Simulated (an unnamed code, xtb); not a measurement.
One start, two levels: C3H9Ga (intended: SMILES CC[CH2][GaH2]), all coordinates scaled by 1.20.

```xyz
13

C     -1.3573    -0.7908     0.9682
C      0.4496    -0.7781     0.8973
C      1.1211     0.6748     0.0932
Ga     0.2806     0.7414    -2.1643
H     -1.6840    -1.9816     1.4940
H     -1.8727     0.1951     1.6731
H     -1.8874    -0.8434    -0.2721
H      0.8339    -1.8476     0.2168
H      0.8826    -0.7687     2.1520
H      0.9498     1.8061     0.7221
H      2.4357     0.4546    -0.0503
H     -1.5551     1.5730    -2.2462
H      1.4032     1.5651    -3.4838
```
Charge 0, spin multiplicity 1.

With GFN2-xTB as run in xtb the first stationary point (minimum) lies 7.11 eV below the start; the intended bonds are there; point group C1.

What does PBE0/def2-TZVP, restricted as run in the unnamed code give from the same start?

The same connectivity: the first stationary point (minimum) lies 8.56 eV below the start; the intended bonds are there; point group C1.
Bond lengths (Å): C1–C2 1.520, C1–H5 1.092, C1–H6 1.094, C1–H7 1.096, C2–C3 1.524, C2–H8 1.096, C2–H9 1.097, C3–Ga4 1.977, C3–H10 1.096, C3–H11 1.099, Ga4–H12 1.577, Ga4–H13 1.575; angles (°): C2–C1–H5 111.8, C2–C1–H6 111.0, C2–C1–H7 111.2, H5–C1–H6 107.7, H5–C1–H7 107.3, H6–C1–H7 107.6, C1–C2–C3 112.7, C1–C2–H8 109.2, C1–C2–H9 108.9, C3–C2–H8 109.9, C3–C2–H9 110.0, H8–C2–H9 105.9, C2–C3–Ga4 115.7, C2–C3–H10 110.7 (the first ones only). PBE0: Another start of this set ends 0.325 eV lower at this level (C[CH2][GaH][CH3]; Cs). Bonds are judged by distance (1.2 times the sum of covalent radii, 1.32 for bridging hydrogen, 1.5 where pieces are held stiffly; atoms across a flat four-ring of two O, N, S or halogen bridges, and doubly bridged s-block atoms, are not joined).
